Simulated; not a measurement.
One geometry of Cu(NCMe)(N(SiH3)2) (C2H9CuN2Si2), several levels of theory.

```yaml
crystal:
  periodic: [false, false, false]
  atoms:
    - {symbol: Cu, position_ang: [-0.000133, 0.003245, 0.039674]}
    - {symbol: N, position_ang: [-0.005744, -0.000128, 1.840585]}
    - {symbol: C, position_ang: [-0.009939, -0.003848, 3.005392]}
    - {symbol: C, position_ang: [-0.015035, -0.008836, 4.451079]}
    - {symbol: H, position_ang: [-1.048477, -0.035081, 4.830055]}
    - {symbol: H, position_ang: [0.479758, 0.896810, 4.834395]}
    - {symbol: H, position_ang: [0.523216, -0.891827, 4.828708]}
    - {symbol: N, position_ang: [0.003479, 0.004743, -1.787974]}
    - {symbol: Si, position_ang: [0.029283, 1.539265, -2.572159]}
    - {symbol: Si, position_ang: [-0.012870, -1.530342, -2.571384]}
    - {symbol: H, position_ang: [1.239863, 1.751379, -3.439964]}
    - {symbol: H, position_ang: [0.034166, 2.640551, -1.550908]}
    - {symbol: H, position_ang: [-1.161021, 1.779578, -3.460303]}
    - {symbol: H, position_ang: [-1.203762, -1.734032, -3.467832]}
    - {symbol: H, position_ang: [-0.049533, -2.630250, -1.549229]}
    - {symbol: H, position_ang: [1.196728, -1.781239, -3.430124]}
basis:
  gaussian: {orbitals: def2-TZVP, initial_orbitals: start.molden}
hamiltonian: {xc: pbe, dispersion: d4}
scf: {omitted_lower_state_checks: [starts]}
output: {orbitals: {seedname: orbitals}}
```

The file start.molden holds the orbitals of an earlier run on this structure, at another level or in another basis.

```sh
$ dft run in.yaml --threads 4 --pin off --events-out ev --progress --plain --max-ram 4787MiB
```

It prints (some lines left out):

```
Functional definition: PBE
2023 factors; their error is unknown
mean field evaluation 1: about -65579.5717 eV, gradient 1.4e1 eV
mean field evaluation 2: about -65579.8376 eV, gradient 6.4e-1 eV
mean field evaluation 4: about -65579.7820 eV, gradient 3.4e-1 eV
mean field evaluation 8: about -65579.7822 eV, gradient 1.9e-5 eV
mean field -65579.78218238 eV, -2410.0125436297 hartree, gradient 1.9e-5 eV, S^2 0.000000; 0 other end points of the search recorded, 0 dependent functions left out
reference -65579.78224786 eV, -2410.0125460359 hartree; 46, 46 occupied and 251, 251 virtual orbitals, 2023 factors
Total energy: -65580.19570952 eV, -2410.0277404715 hartree
Checks for a lower state left out: starts
```

It took 4.9 s on 4 threads of Arm Neoverse V2 on a shared host.

First input, but with `gaussian: {orbitals: def2-SVP, initial_orbitals: start.molden}` (abridged; 2.5 s):

```
Functional definition: PBE
mean field -65561.43766845 eV, -2409.3383951771 hartree, gradient 1.0e-5 eV, S^2 0.000000
Total energy: -65561.85119780 eV, -2409.3535921003 hartree
Checks for a lower state left out: starts
```

As the first input, with `gaussian: {orbitals: def2-SVP, initial_orbitals: start.molden}`, `hamiltonian: {xc: pbe0, dispersion: d4}` (abridged; 3.7 s):

```
Functional definition: PBE0
mean field -65563.45960924 eV, -2409.4127001304 hartree, gradient 3.7e-5 eV, S^2 0.000000
Total energy: -65563.81375229 eV, -2409.4257146476 hartree
Checks for a lower state left out: starts
```

First input, but with `gaussian: {orbitals: def2-SVP, initial_orbitals: start.molden}`, `correlation: {method: ccsd_t, frozen_orbitals: {C: 1, Cu: 9, H: 0, "N": 1, Si: 5}}` and without the key `hamiltonian` (abridged; 64 s):

```
Functional definition: HF
mean field -65475.20529910 eV, -2406.1694140538 hartree, gradient 1.9e-6 eV, S^2 0.000000
23 core orbitals not correlated: weight in the atoms' cores, before any rotation towards them, 1.000 or more for the frozen orbitals, at most 0.000 for the correlated occupied ones
second order -31.03070230 eV of doubles, -0.00000000 eV of singles
cycle   1  -29.80560744 eV  change     1.2e0 eV  update   2.4e-1
cycle   2  -31.06729677 eV  change    -1.3e0 eV  update   1.5e-1
cycle   3  -31.49030995 eV  change   -4.2e-1 eV  update   6.0e-2
cycle   4  -31.57578309 eV  change   -8.5e-2 eV  update   2.4e-2
cycle   5  -31.55493503 eV  change    2.1e-2 eV  update   1.3e-2
cycle   6  -31.55059914 eV  change    4.3e-3 eV  update   6.0e-3
cycle   7  -31.55202167 eV  change   -1.4e-3 eV  update   2.5e-3
cycle   8  -31.55132633 eV  change    7.0e-4 eV  update   9.6e-4
cycle   9  -31.55060820 eV  change    7.2e-4 eV  update   4.0e-4
cycle  10  -31.55061904 eV  change   -1.1e-5 eV  update   1.7e-4
cycle  11  -31.55073299 eV  change   -1.1e-4 eV  update   8.6e-5
cycle  12  -31.55061332 eV  change    1.2e-4 eV  update   5.5e-5
cycle  13  -31.55059718 eV  change    1.6e-5 eV  update   2.3e-5
perturbative correction -1.26314431 eV, -0.0464196973 hartree
Total energy: -65508.01904059 eV, -2407.3752968117 hartree
Checks for a lower state left out: starts
```

The first input with `correlation: {method: mp2, frozen_orbitals: {C: 1, Cu: 9, H: 0, "N": 1, Si: 5}}` and without the key `hamiltonian` (abridged; 9.1 s):

```
Functional definition: HF
mean field -65492.94935058 eV, -2406.8214959183 hartree, gradient 3.7e-6 eV, S^2 0.000000
23 core orbitals not correlated: weight in the atoms' cores, before any rotation towards them, 1.000 or more for the frozen orbitals, at most 0.000 for the correlated occupied ones
second order -38.82798043 eV of doubles, -0.00000000 eV of singles
Total energy: -65531.77733100 eV, -2408.2483978803 hartree
Checks for a lower state left out: starts
```

First input, but with `hamiltonian: {xc: {name: wB97M-V}}` (abridged; 25 s):

```
Functional definition: wB97M-V
mean field -65595.11054912 eV, -2410.5758507172 hartree, gradient 2.4e-5 eV, S^2 0.000000
Total energy: -65595.11063077 eV, -2410.5758537180 hartree
Checks for a lower state left out: starts
```

The first input with `hamiltonian: {xc: {name: B2PLYP}}`, `correlation: {frozen_orbitals: {C: 1, Cu: 9, H: 0, "N": 1, Si: 5}}` and without the key `output` (abridged; 14 s):

```
Functional definition: B2PLYP
mean field -65569.03233291 eV, -2409.6174939480 hartree, gradient 1.4e-6 eV, S^2 0.000000
23 core orbitals not correlated: weight in the atoms' cores, before any rotation towards them, 1.000 or more for the frozen orbitals, at most 0.000 for the correlated occupied ones
second order -48.40464394 eV of doubles, -0.00000000 eV of singles
Total energy: -65582.10182649 eV, -2410.0977889784 hartree
Checks for a lower state left out: starts
```

Geometry: r2SCAN-D4/def2-SVP.

Correlated methods freeze 23 core orbitals. At CCSD(T)/def2-SVP, MP2/def2-TZVP, B2PLYP/def2-TZVP the test of the restricted singlet for broken spin symmetry was undecided.
